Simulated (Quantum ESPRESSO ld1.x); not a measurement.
All-electron atom: No2+ in [Hg] 5f14 6p5.5 7p0.5 (fractional occupations, a model configuration). All-electron calculation, Dirac Kohn-Sham, PW91, spin-unpolarised, spherical densities, point nucleus; open shells are shared between the two j in proportion to 2j + 1. Program: ld1.x of Quantum ESPRESSO 7.5. Some entries of the table are withheld. Estimate them.

orbital,occ.,eigenvalue (eV),<r^2> (bohr^2),<r> (bohr)
1s1/2,2,-150028,0.0001916,0.01157
2s1/2,2,-29196.6,0.002774,0.04770
2p1/2,2,-28221.9,0.001864,0.03802
2p3/2,4,-21720.6,0.003019,0.04974
3s1/2,2,-7611.24,0.01808,0.1251
3p1/2,2,(1),0.01608,0.1168
3p3/2,4,(2),0.02210,0.1377
3d3/2,4,-4978.25,0.01636,0.1180
3d5/2,6,-4688.23,0.01792,0.1240
4s1/2,2,-2060.18,(3),0.2695
4p1/2,2,-1857.67,0.08104,0.2665
4p3/2,4,-1436.31,0.1064,0.3060
4d3/2,4,-1126.81,0.1031,0.2991
4d5/2,6,-1053.12,0.1107,0.3103
4f5/2,6,-645.226,0.09902,(4)
4f7/2,8,-624.516,0.1025,(5)
5s1/2,2,-489.422,0.3329,0.5454
5p1/2,2,-405.272,0.3539,0.5610
5p3/2,4,-294.318,0.4658,0.6440
5d3/2,4,-173.844,0.5584,0.7010
5d5/2,6,-157.628,0.6042,0.7291
6s1/2,2,-82.0542,1.620,1.204
6p1/2,1.83333,-56.9433,2.016,1.338
6p3/2,3.66667,-39.9969,2.943,1.616
5f5/2,6,-25.2490,1.277,1.021
5f7/2,8,-22.8852,1.384,1.060
7p1/2,0.166667,-12.8875,15.28,3.695
7p3/2,0.333333,-10.9391,20.65,4.302

Answer. 
(1) 3p1/2 eigenvalue (eV): -7172.69
(2) 3p3/2 eigenvalue (eV): -5634.26
(3) 4s1/2 <r^2> (bohr^2): 0.08222
(4) 4f5/2 <r> (bohr): 0.2921
(5) 4f7/2 <r> (bohr): 0.2974

Run time: the calculation behind this took 1.3 s (wall time) on one thread (processor not recorded).
